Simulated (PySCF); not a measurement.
Orbital gap (eV) of eight silicon and germanium compounds: PBE beside M06-2X, computed with PySCF for isolated molecules in the bases named; differences from unrounded values. The eight are the first of their class met in an unordered collection, after screening for sound electronic states; none was chosen by its value. Each molecule has one DFT geometry for both levels.

```csv
molecule,basis,M06-2X,PBE,difference
"CH10O2Si3, SMILES OC[Si@H](O)[SiH2][SiH3]",def2-TZVP,9.06,5.36,-3.70
"C3H6F2Si, SMILES F[C@@H]1C([SiH3])[C@H]1F",def2-TZVP,10.87,6.47,-4.40
"Ge(H)(Br)(NH2)2 (BrGeH₅N₂), SMILES [NH2][GeH]([Br])[NH2]",def2-TZVP,10.17,5.38,-4.79
"Si(H)(F)(Br)(Me) (CH4BrFSi), SMILES C[SiH](F)Br",def2-TZVP,10.95,6.76,-4.19
"CH8O3Si2, SMILES O[Si]([SiH2]O)(O)C",def2-TZVP,9.14,5.17,-3.97
"C₂H₆GeSi, SMILES [GeH2]1[CH]=C[SiH2]1",def2-TZVP,8.80,4.87,-3.93
"CH8GeOSi, SMILES [SiH2]([GeH3])OC",def2-TZVP,9.31,5.31,-4.00
"CH₇BO₂Si, SMILES OB(O)C[SiH3]",def2-TZVP,10.72,6.58,-4.14
```

PBE lies below M06-2X in 8 and above it in 0 of the eight; the mean signed difference is -4.14 and the largest -4.79 eV.
